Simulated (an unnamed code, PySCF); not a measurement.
C$_{2}$H$_{6}$F$_{2}$GeO (SMILES C[CH2][Ge]([OH])([F])[F]), singlet, at a GFN2-xTB geometry, with bond 10-2 at 2.4 times its length. Base run: CASSCF(4,6)/STO-3G (PySCF).

Input for PySCF:
```python
from pyscf import gto, scf, mcscf
import numpy

mol = gto.Mole()
mol.atom = '''
    C     2.42696929   -0.78713671   -0.63744717
    C     1.55646621    0.45949249   -0.63596832
    Ge   -0.27599345    0.09685506    0.04721333
    O    -1.09219442   -1.23408597   -0.67407898
    F    -1.38631745    1.45360345   -0.06139529
    F    -0.36082207   -0.19215756    1.77728762
    H     1.98575723   -1.56335318   -1.25827679
    H     2.54094274   -1.17954317    0.37071061
    H     3.41280384   -0.54421315   -1.02954497
    H     1.27881129    1.41668295   -3.05315681
    H     1.98726087    1.23907453   -0.00748243
    H    -1.97455312   -1.42410845   -0.35300861
'''
mol.basis = 'sto-3g'
mol.verbose = 3
mol.build()

mf = scf.RHF(mol)
mf.kernel()
mc = mcscf.CASSCF(mf, 6, 4)
mc.fix_spin_(ss=0.0)
mc.kernel()
occ = numpy.linalg.eigvalsh(mc.fcisolver.make_rdm1(mc.ci, mc.ncas, mc.nelecas))[::-1]
ss = mc.fcisolver.spin_square(mc.ci, mc.ncas, mc.nelecas)[0]
print('natural occupations', occ.round(4), ' <S^2>', round(ss, 4))
```

Programs used: unnamed code, PySCF; a row that names a program was run with it.

The base run was repeated with changes; each row names its change, and settings that it needs were set with it.

```
change                                                ΔE vs base (mEh)            natural occupations  <S^2> of the state
----------------------------------------------------  ----------------  -----------------------------  ------------------
base                                                             0.000  1.97 1.30 0.70 0.03 0.00 0.00                0.00
conv_tol = 1e-5                                                  0.002  1.97 1.30 0.70 0.03 0.00 0.00                0.00
solver = newton                                                  0.000  1.97 1.30 0.70 0.03 0.00 0.00                0.00
active space = 6 electrons, 5 orbitals                          -0.477       2.00 1.97 1.30 0.70 0.03                0.00
code = unnamed; correction = SC-NEVPT2, all electrons            -169.6                              -                   -
orbitals = fixed (CASCI); correction = SC-NEVPT2                -167.1  2.00 1.32 0.68 0.00 0.00 0.00                0.00
code = unnamed                                                    0.020                              -                   -
active space = 8 electrons, 7 orbitals                      (withheld)                     (withheld)                0.00
state_average = 2 states                                    (withheld)                              -                   -
correction = SC-NEVPT2                                          -169.5  1.97 1.30 0.70 0.03 0.00 0.00                0.00
active space = 4 electrons, 3 orbitals                      (withheld)                     (withheld)                0.00
```

Problem. Some entries are withheld; supply them.

Solution. 
- active space = 8 electrons, 7 orbitals, ΔE vs base (mEh): -22.941
- active space = 8 electrons, 7 orbitals, natural occupations: 2.00 1.97 1.96 1.30 0.70 0.04 0.03
- state_average = 2 states, ΔE vs base (mEh): 7.224
- active space = 4 electrons, 3 orbitals, ΔE vs base (mEh): 19.466
- active space = 4 electrons, 3 orbitals, natural occupations: 2.00 1.30 0.70

Active orbitals are taken around the Fermi level unless the row says otherwise; CASSCF can end in different local minima, and two programs can end on different orbitals. State-averaged rows give the lowest state.

The unnamed code warned in this series: other orbitals give a lower active-space energy.
